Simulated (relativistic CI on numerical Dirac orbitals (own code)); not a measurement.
# Radial parameters of Lr20+

Computed by Dirac-Coulomb-Breit CI, KLI orbitals optimised for each configuration, QED by a radiative potential, unscaled Slater integrals (own radial code, finite nucleus).

Slater integrals F^k, G^k are unscaled and averaged over j, outside the closed core [Xe] 4f14 5d10; ζ comes from projecting the Hamiltonian with its Breit term on Σ l·s of the shell.

- 5f3 6s2: F^2(5f,5f) = 136970, F^4(5f,5f) = 92881, F^6(5f,5f) = 69700, ζ(5f) = 9056.2 cm⁻¹; <r>(5f) = 0.7503, <r^2>(5f) = 0.6403 (bohr units).
- 5f5: F^2(5f,5f) = 136060, F^4(5f,5f) = 92251, F^6(5f,5f) = 69208, ζ(5f) = 8767.6 cm⁻¹; <r>(5f) = 0.7562, <r^2>(5f) = 0.65 (bohr units).
- 5f4 6s: F^2(5f,5f) = 136480, F^4(5f,5f) = 92538, F^6(5f,5f) = 69432, ζ(5f) = 8911.4, G^3(5f,6s) = 54050 cm⁻¹; <r>(5f) = 0.7534, <r^2>(5f) = 0.6455, <r>(6s) = 0.9803, <r^2>(6s) = 1.065 (bohr units).

Averages of the first 10 configurations, taken without configuration mixing, which lowers the lowest level and can move excited configurations by several eV; other configurations of the list can lie among them:

```json
{"Configuration": "5f3 6s2", "Parity": "odd", "States": "364", "Average energy above the lowest level (eV)": "10.5"}
{"Configuration": "5f5", "Parity": "odd", "States": "2002", "Average energy above the lowest level (eV)": "55.7"}
{"Configuration": "5f4 6s", "Parity": "even", "States": "2002", "Average energy above the lowest level (eV)": "31.9"}
{"Configuration": "5f2 6s2 6p", "Parity": "odd", "States": "546", "Average energy above the lowest level (eV)": "49.6"}
{"Configuration": "5f3 6s 6p", "Parity": "even", "States": "4368", "Average energy above the lowest level (eV)": "70.9"}
{"Configuration": "5f2 6s 6p2", "Parity": "even", "States": "2730", "Average energy above the lowest level (eV)": "112.2"}
{"Configuration": "5f2 6s2 5g", "Parity": "even", "States": "1638", "Average energy above the lowest level (eV)": "163.5"}
{"Configuration": "5f2 6s2 6d", "Parity": "even", "States": "910", "Average energy above the lowest level (eV)": "123.5"}
{"Configuration": "5f 6s2 6p 6d", "Parity": "even", "States": "840", "Average energy above the lowest level (eV)": "165.4"}
{"Configuration": "5f2 6s2 7s", "Parity": "even", "States": "182", "Average energy above the lowest level (eV)": "170.6"}
```

Timing: the calculation behind this took 1.8 s (wall time) on one thread of AMD EPYC 9R45 (Zen 5). The host was shared with other jobs, which can slow a run.
